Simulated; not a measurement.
Consider the redistribution: `CO[SiH](F)S` + `[SiH3]C=[Se]` → `CO[SiH](F)[SiH3]` + `SC=[Se]`.

Calculated with an electronic-structure code (gas phase, PBE0-D4/def2-TZVP geometries, no zero-point term in ΔE). CCSD(T)/CBS adds triple-zeta CCSD(T) − MP2 to the extrapolated MP2 energy (def2 sets, frozen cores). Functionals use def2-TZVPP. For Se outer-core shells are correlated without core-valence functions, which leaves a few kJ/mol of doubt a bond. Scalar relativity is left out up to krypton. One conformer a species, not always the lowest.

(1) Is it downhill or uphill in electronic energy at CCSD(T)/CBS, and by how much? (Best estimate.)

(2) What do these levels give: BHLYP-D4, ωB97X-V, B2PLYP, revPBE, CCSD(T)/def2-TZVPP, SCS-MP2/def2-QZVPP? (An estimate is asked.)

Largest T1 diagnostic among the species: 0.017.

Results:

(1) Computed: Uphill: ΔE = +0.82 eV.

(2) The program gave: BHLYP-D4 0.78, ωB97X-V 0.74, B2PLYP 0.72, revPBE 0.48, CCSD(T)/def2-TZVPP 0.81, SCS-MP2/def2-QZVPP 0.87 eV.

Leaving LDA and LC-ωPBE aside and taking each functional with its dispersion term where it has one, the values, not all of them listed here, spread over 0.34 eV, from PBE-D4 to ωB97M-V. From BLYP to BHLYP (50 % exact exchange), in def2-TZVPP and without D4, ΔE moves by +0.23 eV.

Wall times of runs on species here (5 to 12 atoms): PBE-D4/def2-TZVPP single point (4 runs), 1.9 to 3.8 s each; PBE0-D4/def2-TZVP vibrational analysis (4 runs), 55 s to 2.8 min each. They ran on 2 to 4 threads of various Arm Neoverse and Intel Xeon processors. The hosts were shared with other jobs. The program was a development build.
